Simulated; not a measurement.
Values are calculated unless marked as measured or tabulated.
Species: Pa II. Configuration: [Rn] 5f1 7s2 7p1 (not the ground configuration).

Level of theory: Dirac Kohn-Sham, PBE, spin-unpolarised, spherical densities, point nucleus; open shells are shared between the two j in proportion to 2j + 1 (a radial shooting solver on a logarithmic mesh with Libxc functionals).

Energy parts (eV):
| part | energy |
|---|---|
| total | -742914.30 |
| kinetic | 906418.68 |
| electron-nucleus | -1912956.54 |
| Hartree | 276373.16 |
| exchange-correlation | -12749.60 |

Orbitals (lengths in bohr, moments of r in powers of bohr):
orbital      occ.  eigenvalue (eV)      <r^2>
1s1/2           2        -112808.3  0.0002695
2s1/2           2        -20991.22   0.003980
2p1/2           2        -20228.90   0.002751
2p3/2           4        -16601.37   0.003918
3s1/2           2        -5289.110    0.02575
3p1/2           2        -4943.981    0.02317
3p3/2           4        -4110.579    0.02932
3d3/2           4        -3564.172    0.02203
3d5/2           6        -3394.223    0.02367
4s1/2           2        -1348.427     0.1198
4p1/2           2        -1193.696     0.1198
4p3/2           4        -977.6539     0.1476
4d3/2           4        -731.2445     0.1476
4d5/2           6        -691.4185     0.1566
4f5/2           6        -367.9608     0.1518
4f7/2           8        -357.6936     0.1563
5s1/2           2        -308.1468     0.5204
5p1/2           2        -248.7390     0.5679
5p3/2           4        -198.3911     0.7001
5d3/2           4        -111.5926     0.8962
5d5/2           6        -104.1319     0.9533
5f5/2    0.428571         -15.6079      2.440
5f7/2    0.571429         -14.7914      2.558
6s1/2           2         -58.3776      2.469
6p1/2           2         -40.8943      3.056
6p3/2           4         -32.0391      3.884
7s1/2           2         -11.6383      14.00
7p1/2    0.333333          -7.8812      19.72
7p3/2    0.666667          -6.6730      24.42

The highest occupied level is 7p3/2 at -6.673 eV. The density falls to 0.001 e/bohr^3 at r = 5.38 bohr.

Run time: the run behind this took 0.3 s (wall time) on one thread (processor not recorded).
